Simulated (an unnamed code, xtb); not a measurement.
One start, two levels: CH(SiH3)3, start shape: square planar, trans H/Si, Si/Si.

```xyz
14

C      0.5472    -0.0993    -0.1509
Si     0.4458     1.3138    -1.4480
H      0.8508     2.5911    -0.8196
H      1.3514     1.0121    -2.5790
H     -0.9432     1.4284    -1.9461
Si    -1.2768     0.2317     0.3522
H     -2.1771    -0.5971    -0.4803
H     -1.4667    -0.1151     1.7784
H     -1.5942     1.6626     0.1467
Si     0.6485    -1.5124     1.1461
H      0.2435    -2.7897     0.5178
H      2.0375    -1.6270     1.6443
H     -0.2571    -1.2107     2.2772
H      1.5908    -0.2886    -0.4388
```
Charge 0, spin multiplicity 1.

With GFN2-xTB (xtb) the first stationary point (minimum) lies 86.7 kcal/mol below the start; the intended bonds are there, in a shape that is tetrahedral; point group C3v.

**Question.** What does B3LYP (VWN5)/def2-TZVP, restricted (unnamed code) give from the same start?

**Answer.** The same connectivity: the first stationary point (minimum) lies 79.8 kcal/mol below the start; the intended bonds are there, in a shape that is tetrahedral; point group C3.
Distances (Å): C1–Si2 1.885, C1–Si6 1.885, C1–Si10 1.885, C1–H14 1.098, Si2–H3 1.483, Si2–H4 1.484, Si2–H5 1.483, Si6–H7 1.483, Si6–H8 1.483, Si6–H9 1.484, Si10–H11 1.483, Si10–H12 1.483, Si10–H13 1.485; angles (°): Si2–C1–Si6 112.3, Si2–C1–Si10 112.3, Si2–C1–H14 106.4, Si6–C1–Si10 112.4, Si6–C1–H14 106.4, Si10–C1–H14 106.4, C1–Si2–H3 110.4, C1–Si2–H4 111.0, C1–Si2–H5 110.0, H3–Si2–H4 108.5, H3–Si2–H5 108.6, H4–Si2–H5 108.3, C1–Si6–H7 110.0, C1–Si6–H8 110.4 (the first ones only).  Bonds are judged by distance (1.2 times the sum of covalent radii, 1.32 for bridging hydrogen, 1.5 where pieces are held stiffly; atoms across a flat four-ring of two O, N, S or halogen bridges, and doubly bridged s-block atoms, are not joined).
